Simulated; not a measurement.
Species: Hg2+. Configuration: [Kr] 4d10 4f14 5s2 5p5 5d10 6d1 (not the ground configuration). All-electron calculation, Dirac Kohn-Sham, SOGGA, spin-unpolarised, spherical densities, point nucleus; open shells fill j = l - 1/2 first. Program: a radial shooting solver on a logarithmic mesh with Libxc functionals.

Unscreened Slater integrals over Kohn-Sham orbitals (hartree). Large and small components are both included. Empty in this configuration: 6d5/2.

F0(6d3/2,6d3/2): 0.20308
F2(6d3/2,6d3/2): 0.11171
F0(6d3/2,5d5/2): 0.25783
F2(6d3/2,5d5/2): 0.051043
G2(6d3/2,5d5/2): 0.013562
G4(6d3/2,5d5/2): 0.011128
F0(6d3/2,5d3/2): 0.25848
F2(6d3/2,5d3/2): 0.049367
G0(6d3/2,5d3/2): 0.010830
G2(6d3/2,5d3/2): 0.013453
F0(6d3/2,5p3/2): 0.26284
F2(6d3/2,5p3/2): 0.038937
G1(6d3/2,5p3/2): 0.018665
G3(6d3/2,5p3/2): 0.013258
F0(6d3/2,6d5/2): 0.20121
F2(6d3/2,6d5/2): 0.11072
G2(6d3/2,6d5/2): 0.11063
G4(6d3/2,6d5/2): 0.074977
F0(5d5/2,5d5/2): 0.64783
F2(5d5/2,5d5/2): 0.33838
F4(5d5/2,5d5/2): 0.22527
F0(5d5/2,5d3/2): 0.65813
F2(5d5/2,5d3/2): 0.34354
G2(5d5/2,5d3/2): 0.34304
G4(5d5/2,5d3/2): 0.22850
F0(5d5/2,5p3/2): 0.72721
F2(5d5/2,5p3/2): 0.36629
G1(5d5/2,5p3/2): 0.44731
G3(5d5/2,5p3/2): 0.27767
F0(5d5/2,6d5/2): 0.25358
F2(5d5/2,6d5/2): 0.049303
F4(5d5/2,6d5/2): 0.020431
G0(5d5/2,6d5/2): 0.011018
G2(5d5/2,6d5/2): 0.013688
G4(5d5/2,6d5/2): 0.011128
F0(5d3/2,5d3/2): 0.66903
F2(5d3/2,5d3/2): 0.34959
F0(5d3/2,5p3/2): 0.74254
F2(5d3/2,5p3/2): 0.37881
G1(5d3/2,5p3/2): 0.46964
G3(5d3/2,5p3/2): 0.29161
F0(5d3/2,6d5/2): 0.25422
F2(5d3/2,6d5/2): 0.047736
G2(5d3/2,6d5/2): 0.013699
G4(5d3/2,6d5/2): 0.011026
F0(5p3/2,5p3/2): 0.85026
F2(5p3/2,5p3/2): 0.45835
F0(5p3/2,6d5/2): 0.25856
F2(5p3/2,6d5/2): 0.037997
G1(5p3/2,6d5/2): 0.019685
G3(5p3/2,6d5/2): 0.013746
F0(6d5/2,6d5/2): 0.19942
F2(6d5/2,6d5/2): 0.10989
F4(6d5/2,6d5/2): 0.074535

Timing: the calculation behind this took 0.25 s on one thread (processor not recorded).
